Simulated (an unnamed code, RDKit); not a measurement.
System: 1,1,1,2-tetrafluoroethane, C₂H₂F₄, charge 0, multiplicity 1. SMILES: FCC(F)(F)F

Atoms: F1, C2, C3, F4, F5, F6, H7, H8. Bonds: F1-C2, C2-C3, C2-H7, C2-H8, C3-F4, C3-F5, C3-F6.

Optimised bond lengths (Å) and angles (degrees) at several levels: UFF with RDKit; HF/def2-TZVP with the unnamed code; r2SCAN/def2-TZVP with the unnamed code.

```json
[
 {"coordinate": "F1-C2", "UFF": "1.383", "HF/def2-TZVP": "1.348", "r2SCAN/def2-TZVP": "1.375"},
 {"coordinate": "C2-C3", "UFF": "1.522", "HF/def2-TZVP": "1.513", "r2SCAN/def2-TZVP": "1.514"},
 {"coordinate": "C2-H7", "UFF": "1.111", "HF/def2-TZVP": "1.081", "r2SCAN/def2-TZVP": "1.093"},
 {"coordinate": "C3-F4", "UFF": "1.383", "HF/def2-TZVP": "1.311", "r2SCAN/def2-TZVP": "1.340"},
 {"coordinate": "C3-F6", "UFF": "1.383", "HF/def2-TZVP": "1.317", "r2SCAN/def2-TZVP": "1.348"},
 {"coordinate": "F1-C2-C3", "UFF": "110.0", "HF/def2-TZVP": "109.5", "r2SCAN/def2-TZVP": "109.2"},
 {"coordinate": "F1-C2-H7", "UFF": "109.1", "HF/def2-TZVP": "109.6", "r2SCAN/def2-TZVP": "109.6"},
 {"coordinate": "C3-C2-H7", "UFF": "109.9", "HF/def2-TZVP": "108.8", "r2SCAN/def2-TZVP": "108.9"},
 {"coordinate": "H7-C2-H8", "UFF": "108.9", "HF/def2-TZVP": "110.4", "r2SCAN/def2-TZVP": "110.7"},
 {"coordinate": "C2-C3-F4", "UFF": "109.8", "HF/def2-TZVP": "111.8", "r2SCAN/def2-TZVP": "111.9"}
]
```
